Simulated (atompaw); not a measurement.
**PBEsol PAW (atompaw) dataset for Pd, scalar-relativistic all-electron reference.**

atompaw 4.2.0.5 input, output lines left out:

```
Pd 46
GGA-PBESOL scalarrelativistic loggrid 1500 logderivrange -6 5 276
5 4 4 0 0 0
5 0 0
0 0 0
c
c
c
c
v
c
c
v
c
v
2
2.00 1.80 1.70 1.90
y
4.7
n
y
-3.4
n
y
3.55
n
custom polynom vanderbiltortho sinc
3 0 vpsmatchnc
2.00
2.00
2.00
2.00
2.00
2.00
```

All-electron outer shells of the reference configuration (PBEsol, scalar-relativistic, ld1.x):

| shell | level (eV) | outermost node (bohr) | outermost maximum (bohr) |
| --- | --- | --- | --- |
| 4s | -85.25 | 0.45 | 0.85 |
| 4p | -51.14 | 0.46 | 0.91 |
| 4d | -4.05 | 0.45 | 1.10 |
| 5s | -3.30 | 1.15 | 2.67 |

(1) Estimate the cutoffs (Ry, on a coarse ladder) from which the occupation-weighted sum of valence levels, in a spherical-Bessel basis at the reference potential, stays within 10 and 1 mRy of its value at 400 Ry.

(2) What does a ghost test show?

(3) Is the overlap operator S = 1 + Σ q|β⟩⟨β| positive definite (Bessel basis up to 400 Ry)?

## Answers

(1) 35 Ry and 55 Ry.

(2) Ghost state, extra bound levels that the all-electron valence spectrum of the same l lacks: s at -122.6 eV. A true bound ghost makes a file unfit for plane-wave use.

(3) Yes: its lowest eigenvalue is 0.26 (s channel).

Run time: the atompaw run behind this needed 6.1 s on one thread (processor not recorded).
